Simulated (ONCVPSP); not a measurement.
**Pseudopotential generation for F (Z = 9): ONCV, LDA (Perdew-Wang 92), scalar-relativistic.**

ONCVPSP 4.0.1 was run on this input:

```
# ATOM AND REFERENCE CONFIGURATION
# atsym  z   nc   nv     iexc    psfile
  F 9.00    1    2  -001012      upf
#
#   n    l    f
    1    0    2.00
    2    0    2.00
    2    1    3.00
#
# PSEUDOPOTENTIAL AND OPTIMIZATION
# lmax
    2
#
#   l,   rc,      ep,       ncon, nbas, qcut
    0    0.75    0.00    4    9    8.10
    1    1.60    0.00    5    9    8.50
    2    1.30    0.11    4    8    7.70
#
# LOCAL POTENTIAL
# lloc, lpopt,  rc(5),   dvloc0
    4    5    0.65    0.00
#
# VANDERBILT-KLEINMAN-BYLANDER PROJECTORs
# l, nproj, debl
    0    2    2.20
    1    2    1.30
    2    2    1.80
#
# MODEL CORE CHARGE
# icmod, fcfact, rcfact
    3    4.00    1.45
#
# LOG DERIVATIVE ANALYSIS
# epsh1, epsh2, depsh
   -4.00    5.00    0.02
#
# OUTPUT GRID
# rlmax, drl
    6.00    0.01
#
# TEST CONFIGURATIONS
# ncnf
    4
# nvcnf
#   n    l    f
    2
    2    0    2.00
    2    1    5.00
#
    2
    2    0    2.00
    2    1    4.00
#
    2
    2    0    2.00
    2    1    2.00
#
    2
    2    0    2.00
    2    1    1.00
#
```

Command:

```bash
oncvpsp.x < F.dat > F.out
```

Output (shortened: citation, most of the input echo, consistency checks and plot data are left out):

```
ONCVPSP  (Optimized Norm-Conservinng Vanderbilt PSeudopotential)
scalar-relativistic version 4.0.1

#   n    l    f        energy (Ha)
    1    0    2.00    -2.5936031E+01
    2    0    2.00    -2.4847637E+00
    2    1    3.00    -1.8051411E+00

Reference configufation results
  iterations    23
  all-electron total energy (Ha)   -9.70546157D+01

Begin loop to  construct optimized pseudo wave functions
and semi-local pseudopoentials for all angular momenta

WARNING wellstate: negative energy specified for n= 3 l=  0
WARNING scattering state with energy  0.25000000
WARNING will be used for the first projector

   Wellstate for l =  0  n =  4
     eigenvalue =   0.2500
     asymptotic potential =   0.7500
     half-point radius =  4.0924

Calculating optimized projector #   1

 for l=   0

    Fraction of norm inside rc  0.372844
    Optimizing pswf for qcut=   8.13 a_B^-1,  ecut=  33.02 Ha
    Residual kinetic energy error=  8.73D-03 Ha

    Energy error per electron        Cutoff
         Ha          eV             Ha
         0.01000     0.27211       31.94
         0.00100     0.02721      226.87
         0.00010     0.00272      412.12
         0.00001     0.00027      528.05

Calculating optimized projector #   2

 for l=   0

    Fraction of norm inside rc  0.026515
    Optimizing pswf for qcut=   8.13 a_B^-1,  ecut=  33.02 Ha
    Residual kinetic energy error=  1.20D-03 Ha

    Energy error per electron        Cutoff
         Ha          eV             Ha
         0.01000     0.27211       14.82
         0.00100     0.02721       34.29
         0.00010     0.00272      134.56
         0.00001     0.00027      508.24

WARNING wellstate: negative energy specified for n= 3 l=  1
WARNING scattering state with energy  0.25000000
WARNING will be used for the first projector

   Wellstate for l =  1  n =  4
     eigenvalue =   0.2500
     asymptotic potential =   0.7500
     half-point radius =  4.7177

Calculating optimized projector #   1

 for l=   1

    Fraction of norm inside rc  0.924611
    Optimizing pswf for qcut=   8.49 a_B^-1,  ecut=  36.03 Ha
    Residual kinetic energy error=  4.23D-05 Ha

    Energy error per electron        Cutoff
         Ha          eV             Ha
         0.01000     0.27211       24.46
         0.00100     0.02721       29.70
         0.00010     0.00272       34.29
         0.00001     0.00027       81.68

Calculating optimized projector #   2

 for l=   1

    Fraction of norm inside rc  0.068894
    Optimizing pswf for qcut=   8.49 a_B^-1,  ecut=  36.03 Ha
    Residual kinetic energy error=  5.20D-05 Ha

    Energy error per electron        Cutoff
         Ha          eV             Ha
         0.01000     0.27211       21.42
         0.00100     0.02721       28.67
         0.00010     0.00272       34.41
         0.00001     0.00027       71.61

   Wellstate for l =  2  n =  4
     eigenvalue =   0.1100
     asymptotic potential =   0.6100
     half-point radius =  6.7750

   Wellstate for l =  2  n =  4
     eigenvalue =   1.9100
     asymptotic potential =   2.4100
     half-point radius =  2.4296

Calculating optimized projector #   1

 for l=   2

    Fraction of norm inside rc  0.035973
    Optimizing pswf for qcut=   7.70 a_B^-1,  ecut=  29.68 Ha
    Residual kinetic energy error=  1.55D-05 Ha

    Energy error per electron        Cutoff
         Ha          eV             Ha
         0.01000     0.27211        7.25
         0.00100     0.02721       15.62
         0.00010     0.00272       23.66
         0.00001     0.00027       31.90

Calculating optimized projector #   2

 for l=   2

    Fraction of norm inside rc  0.142023
    Optimizing pswf for qcut=   7.70 a_B^-1,  ecut=  29.68 Ha
    Residual kinetic energy error=  2.40D-04 Ha

    Energy error per electron        Cutoff
         Ha          eV             Ha
         0.01000     0.27211       16.89
         0.00100     0.02721       25.43
         0.00010     0.00272       32.57
         0.00001     0.00027       61.23

Construct Vanderbilt / Kleinmman-Bylander projectors

B matrix Hermiticity error, ll=   0
   1   2   -1.3247E-04

  Orthonormal projector coefficients  3.1924E+01  9.2092E+00

B matrix Hermiticity error, ll=   1
   1   2   -7.8408E-05

  Orthonormal projector coefficients -2.9093E+00 -2.1938E+00

B matrix Hermiticity error, ll=   2
   1   2   -2.4472E-05

  Orthonormal projector coefficients -7.2579E+00 -3.3966E+00

Model core correction analysis
  based on d2Exc/dn_idn_j

d2excae - all-electron derivatives

   -6.885194D-02   -6.426284D-02
   -6.426423D-02   -6.723964D-02

d2excps - pseudofunction derivatives with no core correction

   -7.012808D-02   -6.972371D-02
   -6.972371D-02   -7.019861D-02

rms 2nd derivative error    4.183630E-03

rmatch, rhocmatch    0.3458   13.9303

Teter function model core charge with specified parameters

d2excps - pseudofunction derivatives with core correction

   -6.669896D-02   -6.692889D-02
   -6.692872D-02   -6.765868D-02

rms 2nd derivative error    2.180499E-03

Pseudoatom total energy  -21.679571

Diagnostic tests using Vanderbilt-Kleinman-Bylander pseudopotentials
  1 or more projectors used as specified by nproj input data

   l    rcore       rmatch      e in        delta e   norm test  slope test

   0   0.7525286   0.7753770  -2.4847637  -0.0000413   1.0000781   1.0002539
   0   0.7525286   0.7753770   0.2500000   0.0000262   1.0002720   1.0002720

   1   1.6086685   1.6575111  -1.8051411  -0.0000016   1.0000582   1.0000646
   1   1.6086685   1.6575111   0.2500000   0.0000153   1.0000831   1.0000831

   2   1.3047798   1.3443958   0.1100000   0.0000222   1.0000666   1.0000666
   2   1.3047798   1.3443958   1.9100000   0.0000290   1.0001483   1.0001483

 Testing for bound ghosts
   n   l    E NL Schr. Eq   E Basis Diag.   E Cutoff

   1   0       -2.484805       -2.442500    612.83

   2   1       -1.805143       -1.805126    153.04

   3   2       -0.275827       -0.037037    200.81

 Testing for highly-localized positive-energy ghosts
       l    <radius>/rc     E Basis Diag.   E Cutoff

Test configuration 0

   n   l     f        eae           eps        diff
   1   0  2.0000  -25.93603064
   2   0  2.0000   -2.48476370   -2.48480499   -4.13D-05
   2   1  3.0000   -1.80514109   -1.80514271   -1.62D-06

    Total energies and differences
      AE_ref= -9.70546157D+01  AE_tst= -9.70546157D+01  dif=  0.00D+00
      PS_ref= -2.16795711D+01  PS_tst= -2.16795711D+01  dif=  0.00D+00
      PSP excitation error=  0.00D+00

Test configuration 1

   n   l     f        eae           eps        diff
   1   0  2.0000  -24.21580463
   2   0  2.0000   -1.08958287   -1.08309322    6.49D-03
   2   1  5.0000   -0.41509348   -0.42307551   -7.98D-03

    Total energies and differences
      AE_ref= -9.70546157D+01  AE_tst= -9.91888721D+01  dif= -2.13D+00
      PS_ref= -2.16795711D+01  PS_tst= -2.38301351D+01  dif= -2.15D+00
      PSP excitation error=  1.63D-02

Test configuration 2

   n   l     f        eae           eps        diff
   1   0  2.0000  -24.97733168
   2   0  2.0000   -1.73003278   -1.72972098    3.12D-04
   2   1  4.0000   -1.04586209   -1.05601132   -1.01D-02

    Total energies and differences
      AE_ref= -9.70546157D+01  AE_tst= -9.84701333D+01  dif= -1.42D+00
      PS_ref= -2.16795711D+01  PS_tst= -2.31015696D+01  dif= -1.42D+00
      PSP excitation error=  6.48D-03

Test configuration 3

   n   l     f        eae           eps        diff
   1   0  2.0000  -27.07676834
   2   0  2.0000   -3.33555757   -3.32563944    9.92D-03
   2   1  2.0000   -2.67718527   -2.64737346    2.98D-02

    Total energies and differences
      AE_ref= -9.70546157D+01  AE_tst= -9.48224572D+01  dif=  2.23D+00
      PS_ref= -2.16795711D+01  PS_tst= -1.94603016D+01  dif=  2.22D+00
      PSP excitation error=  1.29D-02

Test configuration 4

   n   l     f        eae           eps        diff
   1   0  2.0000  -28.39003923
   2   0  2.0000   -4.27025863   -4.23579084    3.45D-02
   2   1  1.0000   -3.65082354   -3.56494889    8.59D-02

    Total energies and differences
      AE_ref= -9.70546157D+01  AE_tst= -9.16665516D+01  dif=  5.39D+00
      PS_ref= -2.16795711D+01  PS_tst= -1.63597041D+01  dif=  5.32D+00
      PSP excitation error=  6.82D-02
```

The run took about 2.7 s on one core of a shared server CPU.
